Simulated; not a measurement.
The geometry has C5v symmetry (within 0.05 Å) and had no frequency check at the DFT level, so a distortion to lower symmetry isn't ruled out.

These are frozen-core CCSD(T)/def2-SVPD // PBE0-D3(BJ)/def2-SVP in values and carry that method's errors.

Input:
```yaml
crystal:
  periodic: [false, false, false]
  atoms:
    - { symbol: Se, position_ang: [-1.033029, 1.672334, 0.941717] }
    - { symbol: B, position_ang: [0.568331, 1.661278, -0.441452] }
    - { symbol: B, position_ang: [-0.588879, -1.474869, 0.464712] }
    - { symbol: B, position_ang: [0.976633, -0.833797, 1.043515] }
    - { symbol: B, position_ang: [-1.095922, 0.979775, -1.05686] }
    - { symbol: B, position_ang: [0.913697, 0.910662, 1.270334] }
    - { symbol: B, position_ang: [-0.537221, -0.234765, 1.712947] }
    - { symbol: B, position_ang: [0.74722, -1.209633, -0.681188] }
    - { symbol: B, position_ang: [-0.913672, -0.768787, -1.145496] }
    - { symbol: B, position_ang: [0.451004, 0.308759, -1.561762] }
    - { symbol: B, position_ang: [1.619274, 0.268582, -0.208878] }
    - { symbol: B, position_ang: [-1.779211, -0.192051, 0.274698] }
    - { symbol: H, position_ang: [0.887934, 2.789984, -0.683918] }
    - { symbol: H, position_ang: [-0.99527, -2.558199, 0.783472] }
    - { symbol: H, position_ang: [1.69284, -1.457414, 1.77735] }
    - { symbol: H, position_ang: [-1.837584, 1.673929, -1.69168] }
    - { symbol: H, position_ang: [1.453467, 1.560744, 2.119423] }
    - { symbol: H, position_ang: [-0.92262, -0.31512, 2.84428] }
    - { symbol: H, position_ang: [1.315865, -2.130112, -1.199572] }
    - { symbol: H, position_ang: [-1.552985, -1.345793, -1.981385] }
    - { symbol: H, position_ang: [0.790345, 0.504419, -2.696192] }
    - { symbol: H, position_ang: [2.79636, 0.435436, -0.373178] }
    - { symbol: H, position_ang: [-2.956579, -0.245166, 0.488914] }
basis:
  gaussian: { orbitals: def2-SVPD }
correlation:
  method: ccsd_t
```

Output:

```
Functional definition: HF
3436 factors; integrals over basis functions are off by at most 6.1e-4 eV
mean field evaluation 1: about -72845.2508 eV, gradient 4.8e1 eV
mean field evaluation 2: about -72845.7552 eV, gradient 4.8e1 eV
mean field evaluation 4: about -72853.9144 eV, gradient 8.0e0 eV
mean field evaluation 8: about -72854.1404 eV, gradient 3.4e-1 eV
mean field evaluation 16: about -72845.2508 eV, gradient 4.8e1 eV
mean field -72854.14086141 eV, -2677.3402943466 hartree, gradient 2.5e-6 eV, S^2 0.000000; 0 other end points of the search recorded, 0 dependent functions left out
20 core orbitals not correlated
reference -72854.14086141 eV, -2677.3402943466 hartree; 30, 30 occupied and 299, 299 virtual orbitals, 3436 factors
second order -37.50660317 eV of doubles, -0.00000000 eV of singles
cycle   1  -37.16115215 eV  change    3.5e-1 eV  update   1.7e-1
cycle   2  -38.39485828 eV  change    -1.2e0 eV  update   4.8e-2
cycle   3  -38.58402622 eV  change   -1.9e-1 eV  update   1.8e-2
cycle   4  -38.57081979 eV  change    1.3e-2 eV  update   3.8e-3
cycle   5  -38.57041182 eV  change    4.1e-4 eV  update   1.8e-3
cycle   6  -38.57055943 eV  change   -1.5e-4 eV  update   5.2e-4
cycle   7  -38.56994986 eV  change    6.1e-4 eV  update   1.9e-4
cycle   8  -38.56995678 eV  change   -6.9e-6 eV  update   5.9e-5
perturbative correction -2.04760228 eV, -0.0752479957 hartree
Total energy: -72894.75842047 eV, -2678.8329621103 hartree
```

Cost: very roughly 4 core-hours.
